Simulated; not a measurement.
Species: La4+. Configuration: [Kr] 4d9.5 5s2 5p5 6s0.5 (fractional occupations, a model configuration). Method: scalar-relativistic Kohn-Sham, BLYP, spin-polarised, spherical densities, point nucleus; open shells are filled with parallel spins first (spin-orbit coupling, left out, can overturn this in heavy ions); computed with a radial shooting solver on a logarithmic mesh with Libxc functionals.

Normalised radial functions P(r) = r R(r), r in bohr:

r,5s up,5s down,5p down
0.00446,0.1096,0.1097,0.0095
0.006925,0.1382,0.1383,0.0200
0.01084,0.1553,0.1554,0.0415
0.01683,0.1366,0.1367,0.0800
0.02634,0.0503,0.0503,0.1412
0.0409,-0.1056,-0.1057,0.2067
0.06351,-0.2426,-0.2428,0.2137
0.0994,-0.1537,-0.1539,0.0565
0.1543,0.2095,0.2097,-0.2330
0.2396,0.3339,0.3342,-0.2877
0.3751,-0.2420,-0.2425,0.1944
0.5824,-0.4915,-0.4917,0.4752
0.9115,0.4246,0.4254,-0.2259
1.415,0.9828,0.9816,-0.8985
2.198,0.4879,0.4886,-0.6181
3.44,0.0646,0.0657,-0.1306
5.341,0.0016,0.0016,-0.0062
8.359,0.0000,0.0000,0.0000

5s up: eigenvalue -78.484 eV, 4 radial nodes at r = 0.0309, 0.122, 0.323, 0.768 bohr, <r> = 1.49 bohr, 90 % of the charge inside 2.12 bohr. 5s down: eigenvalue -77.420 eV, 4 radial nodes at r = 0.0309, 0.122, 0.323, 0.768 bohr, <r> = 1.49 bohr, 90 % of the charge inside 2.12 bohr. 5p down: eigenvalue -59.343 eV, 3 radial nodes at r = 0.109, 0.324, 0.820 bohr, <r> = 1.68 bohr, 90 % of the charge inside 2.41 bohr.

Timing: the calculation behind this took 0.26 s of wall time on one thread (processor not recorded).
